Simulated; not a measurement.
The numbers below are computed, except where a source is named.
Question: These are the eigenvalues of the occupied orbitals of an atom or ion with whole-number occupations (Ry). Code: a radial shooting solver on a logarithmic mesh with Libxc functionals. Model: Dirac Kohn-Sham, PBE, spin-unpolarised, spherical densities, point nucleus.

| orbital | eigenvalue |
|---|---|
| 1s1/2 | -7825.616 |
| 2s1/2 | -1736.113 |
| 2p1/2 | -1688.144 |
| 2p3/2 | -1471.434 |
| 3s1/2 | -668.7184 |
| 3p1/2 | -649.9172 |
| 3p3/2 | -593.9354 |
| 3d3/2 | -568.2864 |
| 7d3/2 | -95.84843 |

Which element is it, and in what charge state? The configuration may be excited. Open shells, if any, fill j = l - 1/2 first.

Answer: Z = 87, francium, charge +66: Fr66+ in [Ar] 3d2 7d1. The list shows which subshells hold electrons but not how many an open one holds; the 1s level, -3912.8 hartree, gives Z - s = 88.5 by -(Z - s)^2/2, which with screening and relativity narrows Z to a few neighbours, and the depths of the outer levels then fix element, charge and occupations together.

Timing: the run behind this took 0.06 s (wall time) on one thread (processor not recorded).
